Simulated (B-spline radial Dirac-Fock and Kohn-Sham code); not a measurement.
X-ray scattering factor of Sb⁵⁺

System: antimony as Sb⁵⁺ in the configuration [Kr] 4d9 5s1 (not the ground configuration).

Input file task.json (cfg lists n, l and occupation; rrms is the nuclear radius in fm):

```json
{"items": [{
  "Z": 51,
  "q": 5,
  "cfg": [[1, 0, 2], [2, 0, 2], [2, 1, 6], [3, 0, 2], [3, 1, 6], [3, 2, 10], [4, 0, 2], [4, 1, 6], [4, 2, 9], [5, 0, 1]],
  "A": 121,
  "rrms": 4.6802,
  "do": ["scatter"],
  "s": [0.0, 0.05, 0.1, 0.15, 0.2, 0.25, 0.3, 0.35, 0.4, 0.45, 0.5, 0.6, 0.7, 0.8, 0.9, 1.0, 1.1, 1.2, 1.4, 1.6, 1.8, 2.0, 2.5, 3.0, 3.5, 4.0, 5.0, 6.0],
  "pz": [0, 0.1, 0.13, 0.18, 0.25, 0.33, 0.45, 0.6, 0.81, 1.1, 1.5, 2.0, 2.7, 3.6, 4.9, 6.6, 8.9, 12.0, 16.0, 22.0, 29.0],
  "hv_scatter": [1000, 8047.8, 10000, 20000, 30000, 100000, 500000, 1000000]
}]}
```

Run with: `python xray_run.py task.json out`

Level of theory: configuration-average Dirac-Fock orbitals; a radial B-spline solver. f₀ is the Fourier transform of the spherical electron density, S the Waller-Hartree incoherent function, and s = sin θ/λ. The electron scattering factor follows from the Mott-Bethe formula f_e = 0.023934 Å⁻¹·(Z − f₀)/s².

```tsv
s (Å⁻¹)	f₀	S	f_e (Å)
0	46.000	0.000	–
0.05	45.590	0.453	51.791
0.1	44.417	1.656	15.757
0.15	42.628	3.268	8.905
0.2	40.422	5.001	6.330
0.25	37.992	6.717	4.981
0.3	35.504	8.383	4.121
0.35	33.076	9.987	3.502
0.4	30.789	11.522	3.023
0.45	28.689	12.983	2.637
0.5	26.799	14.376	2.317
0.6	23.655	16.992	1.818
0.7	21.262	19.400	1.453
0.8	19.430	21.561	1.181
0.9	17.960	23.438	0.976
1	16.695	25.043	0.821
1.1	15.532	26.422	0.702
1.2	14.421	27.630	0.608
1.4	12.312	29.701	0.472
1.6	10.423	31.464	0.379
1.8	8.854	32.996	0.311
2	7.639	34.332	0.259
2.5	5.837	36.981	0.173
3	4.947	38.908	0.122
3.5	4.292	40.353	0.091
4	3.678	41.456	0.071
5	2.614	42.933	0.046
6	1.908	43.786	0.033
```

f₀ starts at the number of electrons, 46, and has fallen to half at s ≈ 0.63 Å⁻¹. The sum of ⟨r²⟩ over the electrons is 22.51 bohr². For an ion f_e diverges as s goes to zero, because of the net charge.

Values without a named source are computed, but for edge energies of neutral atoms, which are taken from tables.
